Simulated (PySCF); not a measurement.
## AtH₅ at several levels of theory

All levels use the PBE0 minimum (singlet; At–H 1.722 Å, At–H 1.936 Å (×4); H–At–H 81.7° (×4), H–At–H 88.8° (×4), H–At–H 163.5° (×2)), basis [At def2-TZVP with ECP60, H def2-TZVP], scalar-relativistic core potentials, density fitting, no spin–orbit coupling, PySCF. For vertical energies the ionised species is a doublet (spins chosen at PBE0 and kept) and the electron-attached one a doublet. Atomisation goes to high-spin ground-configuration atoms, without zero-point energy. Open shells are unrestricted, also as the reference of the correlated levels. A dash marks a value that was not computed or is not defined at that level.

Z-matrix (Å, degrees; charge 0 multiplicity 1):
```
At
H  1 1.7219
H  1 1.9362 2 81.75
H  1 1.9362 2 81.75 3 -90.00
H  1 1.9362 2 81.75 3 180.00
H  1 1.9362 2 81.75 3 90.00
```

```tsv
level	atomisation (kJ/mol)	vertical IP (eV)	vertical EA (eV)	−ε(HOMO) (eV)	gap (eV)	dipole (D)
PBE0	499	8.31	0.42	6.27	4.16	0.87
HF	46	7.69	-0.16	8.35	9.21	0.97
MP2	348	8.32	0.42	–	–	–
PBE	560	8.24	0.40	5.37	2.46	0.87
```

Without diffuse functions attachment energies tend to come out too low.

With an element this heavy the missing spin–orbit coupling can shift these numbers.

Timing: 4 timed runs behind this (inputs of 6 atoms) needed 1.1 to 22 s of wall time each, on 4 threads (processor not recorded).
